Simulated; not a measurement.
Values are calculated unless marked as measured or tabulated.
Ar2+, configuration [He] 2s2 2p5.75 3s2 3p4 4p0.25 (fractional occupations, a model configuration). Code: a radial shooting solver on a logarithmic mesh with Libxc functionals. Model: Dirac Kohn-Sham, B86b exchange with PBE correlation, spin-unpolarised, spherical densities, finite nucleus; open shells fill j = l - 1/2 first; Fermi nuclear charge, rms radius 3.4274 fm.

Normalised radial functions P(r) = r R(r) (large component), r in bohr:

r	2s1/2	2p1/2	4p1/2
0.008175	0.3046	0.0129	0.0017
0.009365	0.3409	0.0166	0.0021
0.01073	0.3802	0.0213	0.0028
0.01219	0.4198	0.0269	0.0035
0.01397	0.4644	0.0344	0.0045
0.01601	0.5110	0.0441	0.0057
0.01834	0.5588	0.0563	0.0073
0.02084	0.6039	0.0707	0.0091
0.02388	0.6504	0.0899	0.0116
0.02736	0.6935	0.1139	0.0147
0.03134	0.7307	0.1437	0.0186
0.03562	0.7573	0.1782	0.0230
0.04081	0.7733	0.2228	0.0287
0.04676	0.7723	0.2770	0.0357
0.05357	0.7497	0.3419	0.0440
0.06138	0.7006	0.4189	0.0538
0.06976	0.6258	0.5032	0.0644
0.07992	0.5122	0.6054	0.0772
0.09156	0.3607	0.7204	0.0914
0.1049	0.1708	0.8466	0.1067
0.1192	-0.0408	0.9729	0.1215
0.1366	-0.2947	1.1107	0.1370
0.1565	-0.5684	1.2461	0.1509
0.1793	-0.8470	1.3711	0.1618
0.2038	-1.0969	1.4705	0.1676
0.2335	-1.3291	1.5470	0.1671
0.2675	-1.5061	1.5838	0.1576
0.3064	-1.6095	1.5731	0.1372
0.3483	-1.6292	1.5157	0.1068
0.399	-1.5651	1.4053	0.0625
0.4572	-1.4215	1.2500	0.0068
0.5238	-1.2170	1.0616	-0.0576
0.5953	-0.9923	0.8685	-0.1218
0.682	-0.7472	0.6636	-0.1880
0.7814	-0.5222	0.4759	-0.2443
0.8952	-0.3365	0.3182	-0.2824
1.026	-0.1979	0.1966	-0.2936
1.166	-0.1093	0.1150	-0.2730
1.335	-0.0520	0.0589	-0.2147
1.53	-0.0217	0.0268	-0.1202
1.753	-0.0078	0.0107	0.0037
1.992	-0.0026	0.0040	0.1366
2.283	-0.0007	0.0012	0.2805
2.615	-0.0001	0.0003	0.4100
2.996	0.0000	0.0001	0.5079
3.405	0.0000	0.0000	0.5586
3.901	0.0000	0.0000	0.5618
4.469	0.0000	0.0000	0.5149
5.121	0.0000	0.0000	0.4290
5.82	0.0000	0.0000	0.3294
6.668	0.0000	0.0000	0.2232
7.639	0.0000	0.0000	0.1335
8.752	0.0000	0.0000	0.0693
9.947	0.0000	0.0000	0.0324
11.4	0.0000	0.0000	0.0122
13.06	0.0000	0.0000	0.0038

2s1/2: eigenvalue -335.76 eV, 1 radial node at r = 0.116 bohr, <r> = 0.411 bohr, 90 % of the charge inside 0.642 bohr. 2p1/2: eigenvalue -270.87 eV, 0 radial nodes, <r> = 0.372 bohr, 90 % of the charge inside 0.615 bohr. 4p1/2: eigenvalue -10.995 eV, 2 radial nodes at r = 0.464, 1.75 bohr, <r> = 4.07 bohr, 90 % of the charge inside 5.92 bohr.

Run time: the calculation behind this needed 0.08 s of wall time on one thread (processor not recorded).
